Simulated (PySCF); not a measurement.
Method: PySCF with ωB97X-D3(BJ)/def2-TZVP // B3LYP-D3(BJ)/def2-SVP. Isolated molecules, 0 K electronic values unless said otherwise. One relaxed conformer stands for a flexible species; it need not be the lowest. Delta-SCF ions had no search for a lower state. 

Reference species: [In(CH3)3(CO)] (neutral, multiplicity 1).

| Quantity | Value |
|---|---|
| vertical ionisation energy (Delta-SCF) | 8.94 eV |
| HOMO–LUMO gap | 9.96 eV |
| HOMO | -9.19 eV |

After one change: the vertical ionisation energy (Delta-SCF) decreases by 0.37 eV; the HOMO–LUMO gap increases by 0.77 eV; the HOMO rises by 0.33 eV.

Question: Name the change that produced these shifts. The new species is one of these.
A. [In(CH3)3(pyridine)]
B. [In(CH3)3(O(CH3)2)]
C. [In(CH3)3(NH3)]
D. [In(CH3)3(CH3CN)]

Answer: B, [In(CH3)3(O(CH3)2)]
